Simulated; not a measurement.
Consider the formal exchange of groups at a Cd–C bond: dimethylcadmium + `CC(C)=CCl` → `[CH3][Cd][Cl]` + `CC=C(C)C`.

Computed with an electronic-structure code on PBE0-D4/def2-TZVP structures; ΔE is electronic, products minus reactants. CCSD(T)/CBS is the MP2 limit (def2-TZVPP, def2-QZVPP) plus CCSD(T) − MP2 in def2-TZVPP, frozen cores. DFT in def2-TZVPP. B3LYP here is the variant with VWN-RPA as its local correlation; programs differ in this. Elements past krypton have def2 core potentials. For Cd outer-core shells are correlated without core-valence functions, which leaves a few kJ/mol of doubt a bond.

| level | ΔE (kJ/mol) | difference from CCSD(T)/CBS |
| --- | --- | --- |
| PBE-D4 | -159.1 | 15.2 |
| r2SCAN-D4 | -170.8 | 3.5 |
| PBE0-D4 | -171.7 | 2.6 |
| B3LYP-D4 | -172.2 | 2.1 |
| ωB97X-V | -175.6 | -1.3 |
| ωB97M-V | -173.2 | 1.1 |
| B2PLYP | -171.5 | 2.8 |
| PBE | -159.3 | 15.0 |
| r2SCAN | -170.6 | 3.7 |
| PBE0 | -171.9 | 2.4 |
| B3LYP | -173.0 | 1.3 |
| HF/def2-TZVPP | -211.9 | -37.6 |
| MP2/def2-TZVPP | -162.2 | 12.1 |
| SCS-MP2/def2-TZVPP | -167.4 | 6.9 |
| CCSD/def2-TZVPP | -174.2 | 0.1 |
| CCSD(T)/def2-TZVPP | -167.2 | 7.1 |
| HF/def2-QZVPP | -213.0 | -38.7 |
| MP2/def2-QZVPP | -166.7 | 7.6 |
| SCS-MP2/def2-QZVPP | -171.9 | 2.4 |
| HF/CBS(def2) | -213.2 | -38.9 |
| MP2/CBS(def2) | -169.3 | 5.0 |
| CCSD/CBS(def2) | -181.3 | -7.0 |
| CCSD(T)/CBS | -174.3 | 0 |

Largest T1 diagnostic among the species: 0.012.

In def2-TZVPP, CCSD(T) changes the Hartree–Fock value by +44.7 kJ/mol (the triples alone add +7.0 kJ/mol) and MP2 changes it by +49.7 kJ/mol. From PBE to PBE0 (25 % exact exchange), in def2-TZVPP and without D4, ΔE moves by −12.5 kJ/mol.

CCSD(T)/CBS has its own doubt, a few kJ/mol and more with outer-core shells, so smaller differences from it don't rank the levels.

Wall times of runs on species here (6 to 15 atoms): PBE-D4/def2-TZVPP single point (4 runs), 0.9 to 3.1 s each; B3LYP-D4/def2-TZVPP single point (4 runs), 1.3 to 5.5 s each; B97M-V/def2-TZVPP single point (3 runs), 2.8 to 10 s each; wB97M-V/def2-TZVPP single point (4 runs), 3.4 to 13 s each; MP2/def2-QZVPP single point (4 runs), 3.8 to 45 s each; CCSD(T)/def2-TZVPP single point (4 runs), 25 s to 13 min each. They ran on 2 to 4 threads of Arm Neoverse V1 or Arm Neoverse V2 (where recorded). Some hosts were shared, and the program was a development build.
